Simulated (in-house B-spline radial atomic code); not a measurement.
Removing one electron from the polonium ion Po⁵²⁺

Closed shell [Ar] 3d10 4s2 (4p1/2)2. Computed with an all-electron radial atomic-structure program (B-spline basis): Koopmans values of Dirac-Hartree-Fock plus a diagonal self-energy, in second order or with its direct term screened (direct RPA, with the hole-particle interaction, or full time-dependent Hartree-Fock), linearised in energy; no-pair Dirac-Coulomb Hamiltonian, finite nucleus. Shifts add to the Koopmans value (the ΔSCF shift is orbital relaxation alone); the final value takes TDHF screening with Breit and QED.

The shells are closed in jj coupling only; the real ground state mixes other jj configurations.

Command:
```bash
python run_mb.py task.json out
```
Settings (nuclear radius in fm, box in bohr, cutoff in hartree; a minus after a letter marks j = l - 1/2):
```
basis_form          2
Z                   84
core_configuration  [Ar] 3d10 4s2 4p-2
rms_radius          5.5628
mass_number         209
speed_of_light      137.036
box_radius          2.467
lmax                7
intervals           56
virtual_cutoff      28224.0
```

Cost of the run: 19 s on 1 thread of Arm Neoverse V2, on a shared host.

Energies in eV:

| subshell | Koopmans | ΔSCF shift | second order | direct RPA | hole-particle | TDHF | Breit + QED | final |
| --- | --- | --- | --- | --- | --- | --- | --- | --- |
| 4p1/2 | 3199.09 | -0.479 | ? | ? | ? | ? | ? | ? |
| 4s1/2 | 3324.18 | -0.447 | 0.985 | 1.182 | 0.841 | 0.860 | -5.441 | 3319.60 |

(1) What does the self-energy do to 4p1/2?

Results:

(1) It shifts the removal energy by 1.796 eV in second order, 1.671 with direct RPA, 1.720 with the hole-particle term and 1.770 with TDHF screening (quasi-particle weight 0.997); Breit and QED add -5.081 eV. The final value is 3195.78 eV, against 3194 ± 4 eV (NIST, tabulated theory).
